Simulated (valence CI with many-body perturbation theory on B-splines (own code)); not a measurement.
Rf XXXIII: input, log and results

Calculated by relativistic CI+MBPT: four valence electrons over a frozen Dirac-Fock core [Xe] 4f14, a basis of 7 s, 7 p, 8 d, 6 f, 4 g, 1 h functions for each j, with the one-electron correlation potential Σ1 (screened to all orders), the two-electron term Σ2, the three-electron term Σ3, Breit, model QED; selected single and double excitations, second order for the rest, scaled by the run's own slope (own B-spline code, finite nucleus).

Command, and the settings that its task file holds:

```sh
python run_cv.py task.json out
```

```
atom Rf  Z=104  mass_number=267  rms_radius_fm=5.9532
core [Xe] 4f14
valence 5d4
avg = 1
basis = M
beyond = 1
breit = 1
cap = 32000
capref = 2200
cscale = 1
de = 0.0
dress = 0
eps = 2e-08
extrap = 1
h = 0.27
hh = 1
l2 = 3
lcore = 6
maxit = 60
n2 = 5
natural = 1
nlev = 190
nno = [4, 4, 5, 4, 3, 1]
nroot = 40
nsp = [3, 3, 3, 2, 1, 0]
pt2 = 1
qed = 1
rpa = 1
s1 = 1
s2 = 1
s3 = 1
screen = 1
tol = 2e-05
whole = 1
```

Question: Roughly how long does this run take on one core of Intel(R) Xeon(R) Processor @ 2.30GHz, and how much memory?

Answer: 110 s on 1 thread of Intel(R) Xeon(R) Processor @ 2.30GHz, with other jobs on the host, peak memory 1.2 GiB.

Log. The first blocks belong to the next ion, which gives the ionisation energy. Fields: 2J, parity (1 odd), roots, reference size, generating configurations, candidates as configurations/state functions, variational space P, stored matrix elements, Davidson steps; e2 is the range of second-order energies in hartree. The first line gives the box (bohr), its intervals, the orbitals and the steps of their self-consistent field. Window is the range of levels sought, series limit the energy at which the first omitted orbital would enter, core excitation an estimate of the first excitation out of the core, left out the lowest levels not solved, and shifts from estimates the range by which levels moved from their first estimate, all in cm⁻¹.

```
rmax 5.7 intervals 59 orbitals 59 references ['5d4', '5d3 5f', '5d3 6s', '5d3 6p', '5d2 5f2'] scf 4 t 1.5
2J=3 par=0 roots 2 ref 47 generators 4 cand 2480/6283 P 816/2013 nnz 0 it 4
2J=3 par=0 roots 2 ref 47 generators 9 cand 3155/7935 P 1140/2880 nnz 2.1e+06 it 4
   second order: generators 13 cand 4240/10656 e2 -0.00001 -0.00001
reference levels 1884, estimated 291, window 1765401 1/cm; series limit 4731550, core excitation 1103376
2J=0 par=0 roots 6 ref 66 generators 10 cand 7909/18687 P 2799/5310 nnz 3.8e+06 it 4
2J=0 par=0 roots 6 ref 66 generators 22 cand 15669/37107 P 3716/7452 nnz 5.6e+06 it 5
   second order: generators 41 cand 22939/56379 e2 -0.00005 -0.00001
2J=2 par=0 roots 5 ref 151 generators 10 cand 9056/56334 P 1368/6395 nnz 7.2e+06 it 5
2J=2 par=0 roots 5 ref 151 generators 17 cand 13282/81099 P 2808/13616 nnz 2.7e+07 it 5
   second order: generators 29 cand 17718/110198 e2 -0.00006 -0.00002
2J=8 par=0 roots 8 ref 243 generators 10 cand 9309/99334 P 896/6397 nnz 8.5e+06 it 4
2J=8 par=0 roots 8 ref 243 generators 21 cand 16762/168949 P 3113/22828 nnz 7.5e+07 it 6
   second order: generators 38 cand 22343/250504 e2 -0.00013 -0.00002
2J=4 par=0 roots 9 ref 234 generators 13 cand 9388/84838 P 980/6396 nnz 7.7e+06 it 6
2J=4 par=0 roots 9 ref 234 generators 22 cand 15383/140481 P 2952/20145 nnz 5.9e+07 it 8
   second order: generators 38 cand 20775/200769 e2 -0.00008 -0.00002
2J=6 par=0 roots 7 ref 247 generators 10 cand 9386/98632 P 843/6395 nnz 8.6e+06 it 4
2J=6 par=0 roots 7 ref 247 generators 20 cand 18311/187701 P 2823/22007 nnz 7.4e+07 it 6
   second order: generators 31 cand 21540/229027 e2 -0.00012 -0.00003
2J=10 par=0 roots 3 ref 187 generators 4 cand 3360/20282 P 1083/6392 nnz 8.1e+06 it 4
2J=10 par=0 roots 3 ref 187 generators 15 cand 14530/127376 P 2862/18262 nnz 5.1e+07 it 5
   second order: generators 27 cand 20796/203060 e2 -0.00008 -0.00004
2J=12 par=0 roots 3 ref 138 generators 3 cand 2819/14340 P 1228/6400 nnz 8.5e+06 it 4
2J=12 par=0 roots 3 ref 138 generators 14 cand 15381/126755 P 2656/14505 nnz 3.4e+07 it 5
   second order: generators 22 cand 17921/155457 e2 -0.00007 -0.00004
2J=8 par=1 roots 8 ref 83 generators 7 cand 5506/63401 P 677/6394 nnz 6.8e+06 it 7
2J=8 par=1 roots 8 ref 83 generators 16 cand 12033/168351 P 2987/32000 nnz 1.3e+08 it 9
   second order: generators 26 cand 16125/217907 e2 -0.00016 -0.00003
2J=4 par=1 roots 9 ref 89 generators 8 cand 5490/54185 P 781/6391 nnz 6.5e+06 it 7
...
2J=14 par=1 roots 3 ref 19 generators 12 cand 10973/108657 P 2963/19420 nnz 4.9e+07 it 5
   second order: generators 24 cand 15203/158096 e2 -0.00007 -0.00004
2J=16 par=1 roots 2 ref 7 generators 3 cand 3309/19607 P 1320/6389 nnz 6.4e+06 it 4
2J=16 par=1 roots 2 ref 7 generators 8 cand 8812/69932 P 2446/13986 nnz 2.8e+07 it 5
   second order: generators 15 cand 11312/90058 e2 -0.00005 -0.00003
2J=0 par=1 roots 2 ref 22 generators 5 cand 4627/11277 P 2351/6034 nnz 4.6e+06 it 5
2J=0 par=1 roots 2 ref 22 generators 10 cand 9829/26626 P 3476/8972 nnz 9.1e+06 it 6
   second order: generators 15 cand 11369/29365 e2 -0.00003 -0.00002
left out: unestimated 2537205, estimated 1865811, shifts from estimates -30 to 38
operators 5.5
```

The Davidson iterations converged.

No measured spectrum was set against this ion. As an estimate, large intervals hold to a few tenths of a per cent, small ones and those within an open d or f shell to about a per cent. The list stops below the first excitations out of the core.

| Property | Result |
| --- | --- |
| Valence energy | -161.0261 hartree |
| Ionisation energy | 1037.2 eV (NIST: 1036 ± 4 eV (theoretical)) |
| Reference configurations for the orbitals | 5d4, 5d3 5f, 5d3 6s, 5d3 6p, 5d2 5f2 |
| Radial orbitals | 59 |
| Box radius | 5.71 bohr |
| Largest variational space | 32000 |
| Lowest levels | (5d3/2^4) J=0 0, (5d3/2^3 5d5/2) J=1 178000, (5d3/2^3 5d5/2) J=4 207890, (5d3/2^3 5d5/2) J=2 213050, (5d3/2^3 5d5/2) J=3 220110, (5d3/2^2 5d5/2^2) J=2 [a] 376580, (5d3/2^2 5d5/2^2) J=0 [a] 376850, (5d3/2^2 5d5/2^2) J=4 [a] 385420, (5d3/2^2 5d5/2^2) J=3 [a] 387620, (5d3/2^2 5d5/2^2) J=5 398730, (5d3/2^2 5d5/2^2) J=1 407540, (5d3/2^2 5d5/2^2) J=6 407690, (5d3/2^2 5d5/2^2) J=3 [b] 414750, (5d3/2^2 5d5/2^2) J=4 [b] 418470 cm⁻¹ |

Levels are named by their leading jj configuration (3d3/2^4 stands for four electrons in 3d with j = 3/2), which in mixed levels can hold well under half, so a name can repeat and another be missing. Letters in brackets count levels of one name in rising energy.
